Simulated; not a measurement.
A nudged elastic band was laid between two geometries of C2H4FNSi (9 atoms, charge 0, multiplicity 1).

Method: RKS B3LYP-D4/6-31G*.

```json
{"movable images": "9", "climbing image": "yes", "spring": "5.0 eV/Å²", "optimiser": "quadratic models (default)", "start path": "IDPP", "force threshold": "0.03 eV/Å", "iteration limit": "56", "end points": "relaxed"}
```

Image 0:

```xyz
9
Properties=species:S:1:pos:R:3
N -0.350 1.474 -1.301
C -0.249 0.430 -0.590
Si 0.786 -0.953 0.174
C -0.717 0.073 0.778
F -0.756 1.020 1.771
H 0.243 1.403 -2.136
H 2.160 -0.553 0.550
H 0.604 -2.411 -0.032
H -1.633 -0.531 0.769
```

Image 10:

```xyz
9
Properties=species:S:1:pos:R:3
N -0.719 1.095 -1.509
C -0.136 0.544 -0.528
Si 0.878 -0.858 0.227
C -0.548 0.247 0.873
F -1.841 -0.118 1.155
H -0.165 0.984 -2.367
H 2.210 -0.734 0.869
H 0.587 -2.198 -0.329
H -0.179 0.991 1.591
```

(1) What changes between the two ends?

(2) Give the energies along the band, and the barrier.

(3) What is the geometry of the highest image?

(4) What are the harmonic wavenumbers there?

Results:

(1) No bond is made or broken. The dihedral N1–C2–C4–H9 goes from 100 to -99°. The two ends are copies of one structure, up to a mirror image or an exchange of like atoms.

(2) The run converged. The highest image is number 5 of 0 to 10, 2.37 eV above the ends, which have the same energy within 2 meV. A vibrational analysis at the climbing image gives one clearly imaginary mode, 625i cm⁻¹: a first-order saddle point.

```json
{"image": "0", "path coordinate (Å)": "0.00", "energy (eV)": "0.00", "dihedral N1–C2–C4–H9 (°)": "100"}
{"image": "1", "path coordinate (Å)": "0.42", "energy (eV)": "0.08", "dihedral N1–C2–C4–H9 (°)": "102"}
{"image": "2", "path coordinate (Å)": "0.84", "energy (eV)": "0.41", "dihedral N1–C2–C4–H9 (°)": "113"}
{"image": "3", "path coordinate (Å)": "1.26", "energy (eV)": "1.09", "dihedral N1–C2–C4–H9 (°)": "130"}
{"image": "4", "path coordinate (Å)": "1.68", "energy (eV)": "1.95", "dihedral N1–C2–C4–H9 (°)": "144"}
{"image": "5", "path coordinate (Å)": "2.10", "energy (eV)": "2.37", "dihedral N1–C2–C4–H9 (°)": "155"}
{"image": "6", "path coordinate (Å)": "2.58", "energy (eV)": "2.01", "dihedral N1–C2–C4–H9 (°)": "167"}
{"image": "7", "path coordinate (Å)": "3.07", "energy (eV)": "1.25", "dihedral N1–C2–C4–H9 (°)": "-172"}
{"image": "8", "path coordinate (Å)": "3.55", "energy (eV)": "0.47", "dihedral N1–C2–C4–H9 (°)": "-142"}
{"image": "9", "path coordinate (Å)": "4.04", "energy (eV)": "0.08", "dihedral N1–C2–C4–H9 (°)": "-119"}
{"image": "10", "path coordinate (Å)": "4.52", "energy (eV)": "0.00", "dihedral N1–C2–C4–H9 (°)": "-99"}
```

(3) 
```xyz
9
Properties=species:S:1:pos:R:3:forces:R:3
N -0.254 1.587 -1.347 -0.01 0.01 0.00
C -0.126 0.670 -0.470 0.01 0.00 -0.01
Si 0.725 -0.935 0.078 0.00 0.00 0.00
C -0.493 0.494 0.891 0.00 -0.01 0.00
F -1.640 0.917 1.482 0.00 0.00 0.00
H 0.303 1.410 -2.183 0.00 -0.01 0.00
H 1.866 -1.259 0.976 0.00 0.00 0.00
H 0.281 -2.220 -0.548 0.00 0.00 0.00
H -0.574 -0.710 1.104 0.00 0.00 0.00
```

(4) 625i, 226, 305, 351, 385, 427, 524, 565, 640, 730, 783, 954, 1013, 1180, 1233, 1654, 1748, 2006, 2185, 2229, 3489 cm⁻¹.

Time of the run: 7.5 min on 1 thread of Intel(R) Xeon(R) Platinum 8488C (Sapphire Rapids) (shared host), peak memory 0.19 GiB.
